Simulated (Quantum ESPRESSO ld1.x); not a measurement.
Input (ld1.x (Quantum ESPRESSO 7.5)):

```
 &input
    atom='Am',
    iswitch=1,
    rel=1,
    lsd=1,
    dft='SLA-VWN',
    config='[Kr] 4d6 5s0 5p0',
    verbosity='high',
    prefix='ld1',
    max_out_wfc=37,
    file_charge='ld1.rho',
 /
```

Command: `OMP_NUM_THREADS=1 ld1.x < ld1.in > ld1.out`

Output:

```
     Program LD1 v.7.5 starts

     --------------------------- All-electron run ----------------------------

     scalar relativistic calculation

     atomic number is 95.00
     dft =SLA-VWN   lsd =1 sic =0 latt =0  beta=0.20 tr2=1.0E-14
     Exchange-correlation= SLA-VWN
                           (   1   2   0   0   0   0   0)
     mesh =2145 r(mesh) =  99.29777 a.u. xmin = -8.00 dx = 0.00800
     1 Ry =  13.60569312 eV, c = 137.03599908

     n l     nl                  e(Ry)          e(Ha)          e(eV)
     1 0     1S 1( 1.00)   -9432.637200299   -4716.318600149-128337.5670878
     2 0     2S 1( 1.00)   -1950.505869102    -975.252934551 -26537.9842896
     2 1     2P 1( 3.00)   -1636.961249532    -818.480624766 -22271.9924154
     3 0     3S 1( 1.00)    -643.774541367    -321.887270684  -8758.9988502
     3 1     3P 1( 3.00)    -556.894928014    -278.447464007  -7576.9414923
     4 0     4S 1( 1.00)    -292.648860069    -146.324430034  -3981.6905829
     4 1     4P 1( 3.00)    -261.227185296    -130.613592648  -3554.1769185
     3 2     3D 1( 5.00)    -487.321705126    -243.660852563  -6630.3495721
     4 2     4D 1( 5.00)    -233.702816184    -116.851408092  -3179.6887990
     5 0     5S 1( 0.00)    -165.623802564     -82.811901282  -2253.4266316
     5 1     5P 1( 0.00)    -151.505133392     -75.752566696  -2061.3323515
     1 0     1S 2( 1.00)   -9432.616063178   -4716.308031589-128337.2795026
     2 0     2S 2( 1.00)   -1950.063951372    -975.031975686 -26531.9716926
     2 1     2P 2( 3.00)   -1636.567329029    -818.283664514 -22266.6328539
     3 0     3S 2( 1.00)    -643.472090964    -321.736045482  -8754.8838029
     3 1     3P 2( 3.00)    -556.569139733    -278.284569867  -7572.5089169
     4 0     4S 2( 1.00)    -291.665698506    -145.832849253  -3968.3139884
     4 1     4P 2( 3.00)    -260.264050321    -130.132025161  -3541.0727996
     3 2     3D 2( 5.00)    -486.908315261    -243.454157631  -6624.7251165
     4 2     4D 2( 1.00)    -232.732411689    -116.366205844  -3166.4857732
     5 0     5S 2( 0.00)    -165.133695047     -82.566847523  -2246.7583791
     5 1     5P 2( 0.00)    -151.065099864     -75.532549932  -2055.3453903

     final scf error:  3.3E-15 reached in  31 iterations

     Etot =  -56625.436811 Ry,  -28312.718406 Ha, -770428.316209 eV
     Total magnetization:    4.00 Bohr mag.

     Ekin =   68428.569942 Ry,   34214.284971 Ha,  931018.123477 eV
     Encl = -135547.024723 Ry,  -67773.512362 Ha,-1844211.222118 eV
     Eh   =   11234.568422 Ry,    5617.284211 Ha,  152854.090323 eV
     Exc  =    -741.550452 Ry,    -370.775226 Ha,  -10089.307891 eV

     normalization and overlap integrals

     s(1S/1S) =  1.000000  <r> =   0.0130  <r2> =    0.0002  r(max) =   0.0076
     s(1S/2S) = -0.058819
     s(1S/3S) = -0.025870
     s(1S/4S) = -0.014309
     s(1S/5S) = -0.009212
     s(2S/2S) =  1.000000  <r> =   0.0545  <r2> =    0.0035  r(max) =   0.0459
     s(2S/3S) = -0.017154
     s(2S/4S) = -0.008986
     s(2S/5S) = -0.005687
     s(2P/2P) =  1.000000  <r> =   0.0513  <r2> =    0.0032  r(max) =   0.0397
     s(2P/3P) = -0.012811
     s(2P/4P) = -0.006551
     s(2P/5P) = -0.004154
     s(3S/3S) =  1.000000  <r> =   0.1396  <r2> =    0.0223  r(max) =   0.1298
     s(3S/4S) = -0.006752
     s(3S/5S) = -0.004034
     s(3P/3P) =  1.000000  <r> =   0.1441  <r2> =    0.0241  r(max) =   0.1329
     s(3P/4P) = -0.005649
     s(3P/5P) = -0.003365
     s(4S/4S) =  1.000000  <r> =   0.2828  <r2> =    0.0900  r(max) =   0.2775
     s(4S/5S) = -0.003248
     s(4P/4P) =  1.000000  <r> =   0.2984  <r2> =    0.1008  r(max) =   0.2935
     s(4P/5P) = -0.002851
     s(3D/3D) =  1.000000  <r> =   0.1309  <r2> =    0.0199  r(max) =   0.1088
     s(3D/4D) = -0.004258
     s(4D/4D) =  1.000000  <r> =   0.2970  <r2> =    0.1009  r(max) =   0.2888
     s(5S/5S) =  1.000000  <r> =   0.4872  <r2> =    0.2653  r(max) =   0.5016
     s(5P/5P) =  1.000000  <r> =   0.5142  <r2> =    0.2968  r(max) =   0.5305
     s(1S/1S) =  1.000000  <r> =   0.0130  <r2> =    0.0002  r(max) =   0.0076
     s(1S/2S) = -0.058825
     s(1S/3S) = -0.025872
     s(1S/4S) = -0.014305
     s(1S/5S) = -0.009189
     s(2S/2S) =  1.000000  <r> =   0.0545  <r2> =    0.0035  r(max) =   0.0459
     s(2S/3S) = -0.017157
     s(2S/4S) = -0.008984
     s(2S/5S) = -0.005673
     s(2P/2P) =  1.000000  <r> =   0.0513  <r2> =    0.0032  r(max) =   0.0397
     s(2P/3P) = -0.012816
     s(2P/4P) = -0.006544
     s(2P/5P) = -0.004144
     s(3S/3S) =  1.000000  <r> =   0.1396  <r2> =    0.0223  r(max) =   0.1298
     s(3S/4S) = -0.006751
     s(3S/5S) = -0.004026
     s(3P/3P) =  1.000000  <r> =   0.1441  <r2> =    0.0241  r(max) =   0.1329
     s(3P/4P) = -0.005646
     s(3P/5P) = -0.003359
     s(4S/4S) =  1.000000  <r> =   0.2828  <r2> =    0.0900  r(max) =   0.2775
     s(4S/5S) = -0.003240
     s(4P/4P) =  1.000000  <r> =   0.2985  <r2> =    0.1009  r(max) =   0.2935
     s(4P/5P) = -0.002842
     s(3D/3D) =  1.000000  <r> =   0.1309  <r2> =    0.0199  r(max) =   0.1088
     s(3D/4D) = -0.004254
     s(4D/4D) =  1.000000  <r> =   0.2972  <r2> =    0.1011  r(max) =   0.2888
     s(5S/5S) =  1.000000  <r> =   0.4882  <r2> =    0.2664  r(max) =   0.5016
     s(5P/5P) =  1.000000  <r> =   0.5153  <r2> =    0.2980  r(max) =   0.5305

     ------------------------ End of All-electron run ------------------------
```

Run on one thread of a shared host, so times are rough (Intel(R) Xeon(R) Processor @ 2.60GHz): 0.87 s of CPU time, 0.89 s wall, 31 iterations on 2145 mesh points.
